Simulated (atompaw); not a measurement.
# PBE PAW (atompaw) dataset for sulfur (S), scalar-relativistic all-electron reference.

atompaw 4.2.0.5 was run on this input:

```
S 16
GGA-PBE scalarrelativistic loggrid 1500 logderivrange -3 5 201
3 3 0 0 0 0
3 1 3.75
0 0 0
c
c
v
c
v
1
1.65 1.50 1.25 1.10
y
-0.95
n
y
3.7
n
custom polynom2 7 10 vanderbiltortho sinc
bessel
1.30
1.65
1.65
1.65
PWSCFOUT
UPFDX 0.0125d0 UPFXMIN -7.d0 UPFZMESH 16.d0
END
```

Command:

```bash
atompaw < S.input > S.log
```

The program printed (summary file):

```
Completed calculations for S (AE)

 Exchange-correlation type: GGA, Perdew-Burke-Ernzerhof

 Radial integration grid is logarithmic
 r0 =   4.9965115E-04 h =   7.9944185E-03   n =      1500 rmax =   8.0000000E+01

 Scalar relativistic calculation

 AEatom converged in  24 iterations
   nz     =  16.00
   delta  =       1.006823280935E-17

 All Electron Orbital energies:
  n  l      occupancy      energy
  1  0      2.0000000E+00 -1.7703448E+02
  2  0      2.0000000E+00 -1.5758765E+01
  3  0      2.0000000E+00 -1.4475251E+00
  2  1      6.0000000E+00 -1.1701751E+01
  3  1      3.7500000E+00 -6.8370807E-01

 Total energy
   Total                    :     -797.94216565423267

 ---
 Completed calculations for S (SC)

 Exchange-correlation type: GGA, Perdew-Burke-Ernzerhof

 Radial integration grid is logarithmic
 r0 =   4.9965115E-04 h =   7.9944185E-03   n =      1500 rmax =   8.0000000E+01

 Scalar relativistic calculation

 SCatom converged in   1 iterations
   nz     =  16.00
   delta  =       7.849607450162E-17

 Valence Electron Orbital energies:
  n  l      occupancy      energy
   3  0      2.0000000E+00 -1.4475251E+00
   3  1      3.7500000E+00 -6.8370807E-01

 Total energy
   Total                    :     -797.94216565573481
   Valence                  :      -65.84239695749866

 PAW parameters:
       lmax =            1
         rc =    1.6560549863399276
        irc =         1015
   rc_shape =    1.5045214282616985
    rc_vloc =    1.2517420169815157
    rc_core =    1.1013878112834656
   Vloc: truncated form - Vps(r)=A.sin(qr)/r for r<rc
   Projector type: improved polynomial pseudization + Vanderbilt ortho.
   Sinc^2 compensation charge shape zeroed at   1.5045E+00

 Number of basis functions     4
 No.   n  nodes  l      Energy         Cp coeff         Occ
  1    3    2    0   -0.1447525E+01 -0.2504995E+02  0.2000000E+01
  2  999    3    0   -0.9500000E+00 -0.7509146E+01  0.0000000E+00
  3    3    1    1   -0.6837081E+00  0.3065366E+02  0.3750000E+01
  4  999    2    1    0.3700000E+01  0.3126907E-01  0.0000000E+00

 Eigenvalues of overlap operator (in the basis of projectors):
    1        5.58640766E-03
    2        2.39999132E-02
    3        2.05116163E+01
    4        8.63545949E+01

 Orbital leakage outside PAW augmentation regions
   orb  is_core?  %out_of_sphere
   1 0    T           0.00
   2 0    T           0.02
   3 0    F          46.05
   2 1    T           0.04
   3 1    F          61.84

 Summary of PAW energies
   Total valence energy     :    -65.84242363588808
   Smooth energy            :     18.51745808472670
   One center               :    -84.35988172061478
   Smooth kinetic           :      7.30026173857624
   Vloc energy              :      0.90888619275158
   Smooth exch-corr         :     -5.85028386137620
   One-center xc            :    -44.93403319956761
```

The run took about 0.69 s on one core of a shared server CPU.
